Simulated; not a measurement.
Question: The actinium ion Ac11+ is in [Xe] 4f14 5d10. All-electron calculation, scalar-relativistic Kohn-Sham, BLYP, spin-polarised, spherical densities, finite nucleus; Fermi nuclear charge, rms radius of each element as measured or else 0.836 A^(1/3) + 0.57 fm. Program: a radial shooting solver on a logarithmic mesh with Libxc functionals. Open shells are filled with parallel spins first. One electron is removed from 5d, 4f, 5p, 5s in turn, with full relaxation. Which removal costs least, and what does each cost?

Answer: 5d 236.00 eV; 5p 334.53 eV; 5s 423.98 eV; 4f 473.44 eV. The 5d electron leaves first.

Timing: 5 timed runs behind this took 0.33 to 0.37 s of wall time each (median 0.34 s), on one thread (processor not recorded).
